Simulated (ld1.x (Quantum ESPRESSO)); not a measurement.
thorium (Th): one change to a TM potential, before and after

thorium, norm-conserving Troullier–Martins (Kleinman–Bylander form), made with ld1.x (Quantum ESPRESSO) 7.5 (PBEsol, non-relativistic). Core [Rn], reference 5f0 6d1 7s0 7p0 (charge +3). Waves: 7p (bound, empty): rc 3.90 bohr; 6d (bound): rc 2.70 bohr; 5f (bound, empty): rc 1.85 bohr; 7s (bound, empty): rc 3.55 bohr. Local part: the s channel. Core correction: Bessel-smoothed model core inside 0.95 bohr.

All-electron outer shells of the reference configuration (PBEsol, non-relativistic, ld1.x):

```csv
shell,level (eV),outermost node (bohr),outermost maximum (bohr)
6s,-57.54,0.92,1.59
6p,-44.05,0.97,1.73
5f,-32.12,0.45,1.06
6d,-24.17,1.10,2.17
7s,-19.40,1.99,3.45
7p,-15.65,2.21,3.91
```

Change: all radii but the core radius scaled by about 1.18 (s 4.18, p 4.60, d 3.18, f 2.18 bohr).

Cutoffs: the cutoffs (Ry, on a coarse ladder) from which the occupation-weighted sum of valence levels, in a spherical-Bessel basis at the reference potential, stays within 10 and 1 mRy of its value at 400 Ry; they do not see the model core or the augmentation charge, which bear on the density cutoff. Errors are all-electron minus pseudo energies relative to the spin-unpolarised reference configuration.

**Question.** Predict the effect on cutoff, ghosts and configuration errors.

**Answer.** The potential gets softer (8 Ry and 18 Ry → 8 Ry and 10 Ry); the errors of the 7 common tests hardly move; neither file shows a bound ghost at the reference potential, the only one tested. A larger radius leaves more room for a smooth pseudo-wave, so fewer plane waves are needed.

| quantity | base | changed |
| --- | --- | --- |
| cutoff, loose | 8 Ry | 8 Ry |
| cutoff, tight | 18 Ry | 10 Ry |
| bound ghosts | none | none |
| error for 5f0 6d2 7s2 7p0, meV [ΔE -36.20 eV] | -191 | -195 |
| error for 5f0 6d2 7s1 7p0, meV [ΔE -30.40 eV] | -215 | -220 |
| error for 5f0 6d2 7s0 7p0, meV [ΔE -19.95 eV] | -199 | -204 |
| error for 5f0 6d2 7s1.5 7p0, meV [ΔE -33.86 eV] | -206 | -210 |
| error for 5f1 6d2 7s0 7p0, meV [ΔE -36.21 eV] | -2227 | -2103 |
| error for 5f0 6d3 7s1 7p0, meV [ΔE -36.94 eV] | -563 | -573 |
| error for 5f0 6d2.5 7s1.5 7p0, meV [ΔE -36.64 eV] | -359 | -365 |

Base: The cutoffs count occupied waves only; the empty 5f level needs 80 Ry at the loose tolerance. These tests converged, but a pseudo level misses the all-electron one widely, so the file describes the atom poorly there or has found another state: 5f1 6d2 7s0 7p0: 5f by 3.0 eV. Changed file: The cutoffs count occupied waves only; the empty 5f level needs 60 Ry at the loose tolerance. These tests converged, but a pseudo level misses the all-electron one widely, so the file describes the atom poorly there or has found another state: 5f1 6d2 7s0 7p0: 5f by 2.8 eV.

Run times: two timed runs behind this needed 2 s of wall time each, on one thread (processor not recorded).
